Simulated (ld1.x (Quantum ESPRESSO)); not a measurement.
A failed generation for neptunium (Np)

Input:

```
&input
   title='Np', zed=93., rel=2, dft='PZ', iswitch=3,
   config='[Rn] 5f4 6d1 7s2 7p0', rel_dist='average',
   nld=7, rlderiv=4.55, eminld=-2.0, emaxld=5.0, deld=0.02
 /
 &inputp
   pseudotype=2, tm=.false., lloc=0,
   nlcc=.false.,
   file_pseudopw='Np.UPF', file_wfcaegen='ae.wfc', file_wfcncgen='nc.wfc', file_beta='beta', file_chi='chi'
 /
4
7P  2  1   0.00   0.00  4.00  4.00  0.0
6D  3  2   1.00   0.00  4.20  4.20  0.0
5F  4  3   4.00   0.00  1.30  1.30  0.0
7S  1  0   2.00   0.00  3.05  3.05  0.0
 &test
   configts(1)='5f4 6d1 7s2 7p0'
 /
```

```bash
ld1.x < Np.in > Np.out
```

End of the output:

```
      Wfc   7P  rcut= 4.024  Estimated cut-off energy=       10.64 Ry
     l=   1 Node at 0.90928246
      This function has    1 nodes for 0 < r <    4.024

 %%%%%%%%%%%%%%%%%%%%%%%%%%%%%%%%%%%%%%%%%%%%%%%%%%%%%%%%%%%%%%%%%%%%%%%%%%%%%%
     Error in routine compute_phi (1):
     phi has nodes before r_c
 %%%%%%%%%%%%%%%%%%%%%%%%%%%%%%%%%%%%%%%%%%%%%%%%%%%%%%%%%%%%%%%%%%%%%%%%%%%%%%

     stopping ...
```

**Question.** Why did it fail, and what change makes it run?

**Answer.** The run stopped because the RRKJ expansion in Bessel functions gave a pseudo-wave with a node inside its radius. A run that differs only in the following succeeds: scalar-relativistic. Other answers can fit too; this one was computed.

Of two timed runs behind this (1 unconverged or failed), the shorter lasted 0.2 s of wall time and the longer 3.8 s, on one thread (processor not recorded). Quantum ESPRESSO was version 7.5.
